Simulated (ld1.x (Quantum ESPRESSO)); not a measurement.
## Pd (Z = 46): PAW pseudisation with LDA (PZ), scalar-relativistic reference atom.

- Element: palladium (Pd)
- Generator: ld1.x (Quantum ESPRESSO) 7.5
- Type: PAW
- Functional: LDA (PZ)
- Relativity: scalar-relativistic
- Frozen core: [Kr]
- Valence charge: 10
- Reference configuration: 4d10 5s0 5p0
- Partial waves: 5s (bound, empty): rcut 1.80, rcutus 2.10 bohr; 5s channel at 1.05 Ry: rcut 1.80, rcutus 2.10 bohr; 5p (bound, empty): rcut 2.75, rcutus 3.70 bohr; 5p channel at 2.35 Ry: rcut 2.75, rcutus 3.70 bohr; 4d (bound): rcut 1.30, rcutus 1.65 bohr; 4d channel at 1.25 Ry: rcut 1.30, rcutus 1.65 bohr
- Local potential: all-electron potential smoothed inside 3.35 bohr (lloc = -2)
- Core correction: Bessel-smoothed model core, default radius (core density twice the valence density)
- Augmentation charge: PSQ, radius 1.45 bohr

(1) Is the overlap operator S = 1 + Σ q|β⟩⟨β| positive definite (Bessel basis up to 400 Ry)?

Answers

(1) No: its lowest eigenvalue is -0.069, in the s channel, so the generalised eigenproblem breaks down once the basis is large enough.

Its largest configuration-test error is -606 meV (4d7 5s0 5p0). Test run stopped at test 6 of 9 (negative rho).

The ghost test of this file was not conclusive. Its overlap operator is not positive definite in a basis up to 400 Ry (lowest eigenvalue s -0.07), so the file is unfit for use: the generalised eigenproblem breaks down once the basis is large enough, and its test numbers describe a broken file.

Time and hardware: the calculation behind this needed 1.4 s on one thread (processor not recorded).
